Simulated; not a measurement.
`N[BH][Al]1[CH2][O]1`. Total charge 0; spin multiplicity 1.

```csv
atom,x (Å),y (Å),z (Å)
N1,-0.8712,1.5032,-1.7013
B2,-0.0846,1.4412,-0.5631
Al3,0.2755,-0.3464,0.5154
C4,0.8502,-1.9180,1.4048
O5,-0.5231,-1.4195,1.5971
H6,-1.0240,2.3637,-2.2045
H7,-1.3597,0.7228,-2.1063
H8,0.4245,2.4654,-0.1997
H9,0.8793,-2.9004,0.9304
H10,1.4332,-1.9118,2.3272
```

**Question.** List the harmonic frequencies (cm⁻¹, unscaled) at PBE0-D4/def2-TZVP. (Best estimate.)

**Answer.** Computed: 19, 94, 124, 278, 456, 500, 665, 667, 676, 710, 887, 919, 981, 1103, 1122, 1144, 1354, 1469, 1654, 2583, 3058, 3123, 3594, 3688.

**Question.** Is this a minimum?

**Answer.** Yes, all 24 modes are real.

**Question.** Give the ideal-gas thermochemistry at 298.15 K and 1 bar (rigid rotor, harmonic oscillator; point group C1, symmetry number 1).

**Answer.** Zero-point energy 184.6 kJ/mol; H(298) − E = 205.0 kJ/mol; entropy 350.5 J/(mol·K), of which translation 164.2, rotation 110.1, vibration 76.1; G(298) − E = 100.5 kJ/mol. Modes under 100 cm⁻¹ are hindered rotations or soft bends, so the harmonic entropy is rough.

Wall-clock times of runs on this molecule (10 atoms): PBE0-D4/def2-TZVP relaxation, 1.8 min; PBE0-D4/def2-TZVP vibrational analysis, 3.8 min. They ran on 2 threads of Arm Neoverse V1. The hosts were shared, so the times are rough. The program was a development build.
